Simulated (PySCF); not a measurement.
Predicted microwave data (PySCF 2.14.0, PBE0-D3(BJ)/def2-SVP geometry optimisation, gas phase) for one isomer of C4H6OSi:

```
Rotational constants : A = 4430, B = 3023, C = 1857 MHz
Dipole components    : |μa| = 3.56 D, |μb| = 0.82 D, |μc| = 0.01 D
Inertial defect      : -9.15 u·Å²
κ                    : -0.09
```

Question: Which structure is it? (One computed conformer of each.)
A. `[CH:1]#[C:2]/[CH:3]=[CH:4]\[O:5][SiH3:6]` with C3–C4–O5–Si6 -179°
B. `O=C1C=CC[SiH2]1`
C. `[SiH3]C1=CC=CO1`

Answer: B. It is O=C1C=CC[SiH2]1, an asymmetric top. The candidates at the same level (rigid rotor, commonest isotopes):

| SMILES | A (MHz) | B (MHz) | C (MHz) | μa (D) | μb (D) | μc (D) | Δ (u·Å²) | point group | rotor |
| --- | --- | --- | --- | --- | --- | --- | --- | --- | --- |
| C#C/C=C\O[SiH3] | 8481 | 1294 | 1138 | 1.91 | 0.73 | 0.02 | -5.98 | – | near-prolate asymmetric top |
| [SiH3]c1ccco1 | 8425 | 1983 | 1636 | 0.88 | 0.50 | 0.01 | -5.92 | – | asymmetric top |
| O=C1C=CC[SiH2]1 | 4430 | 3023 | 1857 | 3.56 | 0.82 | 0.01 | -9.15 | – | asymmetric top |

`[SiH3]c1ccco1` has A 90 % too high; `C#C/C=C\O[SiH3]` has A 91 % too high. No structure here is proved a minimum.

Run times: 3 timed runs behind this (PBE0-D3(BJ)/def2-SVP geometry optimisation; inputs of 12 atoms) needed 33 to 67 s of wall time each, on one thread of Arm Neoverse N1 or Arm Neoverse V2. The hosts were shared with other jobs.
